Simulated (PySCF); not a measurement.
**Electronic structure of Rn+ (radon, charge +1) at the BP86 level**

Configuration: [Xe] 4f14 5d10 6s2 6p5, 2P determinant. Computed with PySCF 2.14 in def2-TZVP with the def2 core potential (60 electrons) (6s5p3d2f, 50 functions), with scalar relativity through the core potential.

| Item | Value |
| --- | --- |
| Total energy | -288.4320 hartree |
| One-electron energy | -491.1404 hartree |
| Hartree (Coulomb) energy | 223.2568 hartree |
| Exchange-correlation energy | -20.5484 hartree |
| ⟨S²⟩ | 0.7519 |
| ⟨L²⟩ | 2.018 |
| Sum of ⟨r⟩ | 33.24 bohr |
| Sum of ⟨r²⟩ | 58.47 bohr² |
| Traceless quadrupole moment −½Σ⟨3z² − r²⟩ along its main axis | 2.18 e·bohr² |
| Time after the integrals | 0.96 s of wall time on 1 thread of Neoverse-V2 (shared host) |

```tsv
shell	electrons	mean orbital energy (eV)	spread (eV)	rms radius, mean of both spins (bohr)
5s α	1	-208.33	0	0.824
5s β	1	-208.23	0	0.824
5p α	3	-138.14	0.636	0.931
5p β	3	-138.06	0.489	0.931
5d α	5	-55.529	0.756	1.15
5d β	5	-55.383	0.507	1.15
6s α	1	-31.032	0	1.95
6s β	1	-30.405	0	1.95
6p α	3	-16.426	1.151	2.49
6p β	2	-15.729	0	2.49
```

Energies and moments cover only the electrons outside the core potential. Spin-orbit coupling, absent here, splits the open shell strongly.
